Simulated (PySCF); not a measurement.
Several orderings of computed values.

Each SMILES stands for a single optimised conformer of the isolated species, non-relativistic unless stated; the electronic structure was computed with PySCF and density fitting.

The conformers computed, where there is a choice (atom-mapped SMILES and torsion angles):
- `[O:1]=[CH:2]/[CH:3]=[CH:4]/[S:5][S:6][CH2:7][F:8]`: O1–C2–C3–C4 -1°, C3–C4–S5–S6 -1°, C4–S5–S6–C7 90°, S5–S6–C7–F8 -80°
- `[CH3:1][CH2:2][SiH2:3][PH2:4]`: C1–C2–Si3–P4 173°, H–P4–Si3–C2 175°, H–P4–Si3–C2 82°
- `[CH3:1]/[N:2]=[CH:3]\[SiH2:4][O:5][SiH3:6]`: N2–C3–Si4–O5 178°
- `[F:1][C:2]([F:3])([F:4])[c:5]1[cH:6][cH:7][s:8][cH:9]1`: F1–C2–C5–C6 43°
- `[CH2:1]=[CH:2][Si@H:3]1[O:4][SiH2:5][O:6][C:7]1=[O:8]`: C1–C2–Si3–O4 -163°
- `[CH3:1][N:2]([CH3:3])[C:4]1=[C:5]([CH2:6][SiH3:7])[CH2:8][SiH2:9]1`: C1–N2–C4–C5 -169°, C4–C5–C6–Si7 -105°
- `[O:1]=[C:2]([Cl:3])[c:4]1[cH:5][cH:6][cH:7][cH:8][c:9]1[F:10]`: O1–C2–C4–C5 0°
- `[CH3:1][S:2](=[O:3])(=[O:4])[OH:5]`: H–O5–S2–C1 121°
- `[CH2:1]=[N:2][SiH2:3][SiH2:4][O:5][CH3:6]`: C1–N2–Si3–Si4 -113°, N2–Si3–Si4–O5 167°, Si3–Si4–O5–C6 56°

**Question.** Rank by HOMO energy, highest first (CAM-B3LYP/def2-SVPD at GFN2-xTB geometries).
A. `CC[SiH2]P`
B. `FC(F)(F)C1=CSC=C1`
C. `C(/[SiH2]O[SiH3])=N/C`
D. `C(/C=C/SSCF)=O`

**Answer.** C (-8.16 eV), D (-8.43 eV), A (-8.62 eV), B (-8.90 eV).

**Question.** Give the two extremes of that set in hartree.

**Answer.** `FC(F)(F)c1ccsc1`: -0.327 Eh; `C/N=C\[SiH2]O[SiH3]`: -0.300 Eh.

**Question.** Rank by lowest singlet excitation, lowest first (TDDFT CAM-B3LYP/def2-SVPD at GFN2-xTB geometries).
A. `O=C/C=C/SSCF`
B. `CC[SiH2]P`
C. `FC(F)(F)c1ccsc1`
D. `[SiH2]1O[Si@@H](C(O1)=O)C=C`

**Answer.** A (3.68 eV), D (4.77 eV), C (5.88 eV), B (6.59 eV).

**Question.** By how much do the two ends of that ranking differ?

**Answer.** By 2.91 eV, between `CC[SiH2]P` and `O=C/C=C/SSCF`.

**Question.** Rank by dipole moment, lowest first (CAM-B3LYP/def2-SVPD at GFN2-xTB geometries).
A. `C/N=C\[SiH2]O[SiH3]`
B. `CC[SiH2]P`
C. `C=C[Si@H]1O[SiH2]OC1=O`
D. `O=C/C=C/SSCF`
E. `FC(F)(F)c1ccsc1`

**Answer.** B (0.94 D), A (1.17 D), E (2.67 D), C (3.28 D), D (4.10 D).

**Question.** Give the two extremes of that set in atomic units.

**Answer.** `CC[SiH2]P`: 0.37 au; `O=C/C=C/SSCF`: 1.61 au.

**Question.** Rank by electronic spatial extent ⟨r²⟩ about the centre of nuclear charge, lowest first (CAM-B3LYP/def2-SVPD at GFN2-xTB geometries).
A. `C=C[Si@H]1O[SiH2]OC1=O`
B. `C/N=C\[SiH2]O[SiH3]`
C. `O=C/C=C/SSCF`
D. `FC(F)(F)c1ccsc1`
E. `CC[SiH2]P`

**Answer.** E (770 bohr²), A (1315 bohr²), D (1351 bohr²), B (1410 bohr²), C (1649 bohr²).

**Question.** Give the two extremes of that set in Å².

**Answer.** `CC[SiH2]P`: 216 Å²; `O=C/C=C/SSCF`: 462 Å².

**Question.** Rank by HOMO–LUMO gap, highest first (CAM-B3LYP/def2-SVPD at GFN2-xTB geometries).
A. `S(SCF)/C=C/C=O`
B. `CC[SiH2]P`
C. `O([SiH2]/C=N\C)[SiH3]`
D. `FC(F)(F)c1ccsc1`

**Answer.** B (9.68 eV), D (8.88 eV), C (8.47 eV), A (7.44 eV).

**Question.** Rank by smallest rotational constant, highest first (GFN2-xTB).
A. `FC(F)(F)C1=CSC=C1`
B. `C#CCC#Cc1cccc(F)c1`
C. `c1(F)ccccc1C(Cl)=O`
D. `CS(=O)(=O)O`
E. `CC[SiH2]P`
F. `CN(C)C1=C(C[SiH3])C[SiH2]1`
G. `CO[SiH2][SiH2]N=C`

**Answer.** D (4.364 GHz), E (1.625 GHz), G (0.916 GHz), A (0.793 GHz), C (0.647 GHz), F (0.590 GHz), B (0.322 GHz).

Timing: 10 timed runs behind this (inputs of 9 to 24 atoms) needed 18 s to 2.8 min of wall time each (median 62 s), on one thread of various AMD EPYC, Arm Neoverse and Intel Xeon processors (where recorded). Among them: TDDFT B3LYP/def2-SVPD (3 runs, 9 to 15 atoms), 18 to 78 s each; TDDFT CAM-B3LYP/def2-SVPD (5 runs, 12 to 15 atoms), 18 s to 1.7 min each. Each time covers all that its run computed. Some hosts were shared, so the times are rough.
